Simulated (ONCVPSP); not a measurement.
## What one change does to a pseudopotential (neptunium, ONCV)

Np, optimised norm-conserving Vanderbilt (ONCV), made with ONCVPSP 4.0.1 (PW91, scalar-relativistic). Core [Xe] 4f14 5d10, reference 5f4 6s2 6p6 6d1 7s2. Waves: 6s+7s: rc 2.70 bohr, ncon 4, nbas 7, qcut 4.2 1/bohr, 2 projectors; 6p: rc 2.90 bohr, ncon 4, nbas 7, qcut 4 1/bohr, 2 projectors, debl 3.4 Ha; 6d: rc 2.90 bohr, ncon 4, nbas 8, qcut 3 1/bohr, 2 projectors, debl 1.2 Ha; 5f: rc 1.85 bohr, ncon 3, nbas 8, qcut 8.5 1/bohr, 3 projectors, debl 1.5 Ha. Local part: polynomial inside 1.80 bohr (lpopt 5, dvloc0 2 Ha). Core correction: none.

Change: f: nproj 0; local potential the f channel.

Cutoffs: the cutoffs (Ha) at which the residual kinetic energy of the hardest occupied pseudo-wave falls to 1 and 0.1 mHa per electron; they do not see the model core or the augmentation charge, which bear on the density cutoff. Errors are all-electron minus pseudo energies relative to the spin-unpolarised reference configuration.

Q: What does the change do?

A: The potential gets neither clearly harder nor softer (30 Ha and 33 Ha → 30 Ha and 33 Ha); a bound ghost appears in s, which as a rule spoils a file; of the 3 tests that both files solve, the error grows in 0 and shrinks in 1 by more than 15 % and 0.3 meV (median size 9.1 → 4.5 meV); the range in which the s phases agree widens (upper end 2.0 → 3.0); the range in which the f phases agree narrows (upper end at the end of the scan → 0.8). In the separable form a ghost depends on how the local part lies against the semilocal potential of the channel, so the choice of the local part can create or remove one.

```tsv
quantity	base	changed
cutoff, loose	30 Ha	30 Ha
cutoff, tight	33 Ha	33 Ha
bound ghosts	none	s
GHOST(+) flags under 300 eV	none	p at 77.7 eV, d at 118.5 eV
tests with a reliable result	3 of 4	3 of 4
error for 5f4 6s2 6p6 6d1 7s1, meV [ΔE 6.87 eV]	-4.4	-4.5
error for 5f4 6s2 6p6 6d1 7s0, meV [ΔE 19.15 eV]	-12	-13
error for 5f5 6s2 6p6 6d0 7s2, meV [ΔE -0.97 eV]	+9.1	-1.0
s: phases at 2.74 bohr within 0.05 rad from the reference energy up to (Ha; the scan ends near 5)	2.0	3.0
p: phases at 2.95 bohr within 0.05 rad from the reference energy up to (Ha; the scan ends near 5)	0.4	0.4
d: phases at 2.95 bohr within 0.05 rad from the reference energy up to (Ha; the scan ends near 5)	4.6	3.9
f: phases at 1.88 bohr within 0.05 rad from the reference energy up to (Ha; the scan ends near 5)	to the end of the scan	0.8
```

 A true bound ghost makes a file unfit for plane-wave use even where its test errors are small: the radial tests pick states by their node count and pass the ghost by.

The phases are scanned on a grid, which can step over a narrow ghost, so a range of agreement may be shorter than given.

Of two timed runs behind this, the shorter took 7.1 s of wall time and the longer 8.5 s, on one thread (processor not recorded).
